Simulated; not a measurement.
Ra XIII, 76 electrons, occupied as [Xe] 4f14 5d8 (the NIST ground configuration). Calculated with a radial shooting solver on a logarithmic mesh with Libxc functionals: Dirac Kohn-Sham, B86b exchange with PBE correlation, spin-unpolarised, spherical densities, point nucleus; open shells fill j = l - 1/2 first.

Normalised radial functions P(r) = r R(r) (large component), r in bohr:

r	5s1/2	5d3/2
0.002541	0.2180	0.0004
0.003336	0.2443	0.0008
0.004378	0.2642	0.0015
0.005747	0.2712	0.0029
0.007543	0.2565	0.0056
0.009901	0.2093	0.0107
0.013	0.1202	0.0204
0.01706	-0.0137	0.0381
0.02239	-0.1791	0.0692
0.02939	-0.3357	0.1210
0.03858	-0.4116	0.1998
0.05063	-0.3227	0.3042
0.06646	-0.0326	0.4129
0.08724	0.3592	0.4707
0.1145	0.5833	0.3933
0.1503	0.3522	0.1164
0.1973	-0.2962	-0.3060
0.259	-0.8121	-0.6398
0.3399	-0.5572	-0.5803
0.4461	0.4160	-0.0324
0.5856	1.2845	0.7173
0.7686	1.3660	1.1887
1.009	0.8287	1.1166
1.324	0.2956	0.6778
1.738	0.0577	0.2589
2.282	0.0053	0.0559
2.995	0.0002	0.0058

5s1/2: eigenvalue -422.38 eV, 4 radial nodes at r = 0.0166, 0.0680, 0.176, 0.402 bohr, <r> = 0.723 bohr, 90 % of the charge inside 1.02 bohr. 5d3/2: eigenvalue -246.72 eV, 2 radial nodes at r = 0.163, 0.452 bohr, <r> = 0.920 bohr, 90 % of the charge inside 1.32 bohr.

The calculation behind this took 0.19 s (wall time) on one thread of Arm Neoverse V1. The host was shared with other jobs.
